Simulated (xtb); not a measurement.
Input for xtb:
```
$ xtb mol.xyz --gfn 2 --uhf 1 --opt vtight --json

# file mol.xyz
4

Cl    -1.12522208    -1.24484134    -0.02732261
C     -0.01337694     0.02147241     0.27392249
Cl     1.66128725    -0.31168211    -0.10836453
Cl    -0.60043365     1.57912452    -0.13305056
```

**Question.** What dipole moment does GFN2-xTB run with xtb give?

**Answer.** 0.26 D

**Question.** Estimate the total energy at the end of the optimisation that GFN2-xTB returns for this input.

**Answer.** -15.7211 Eh
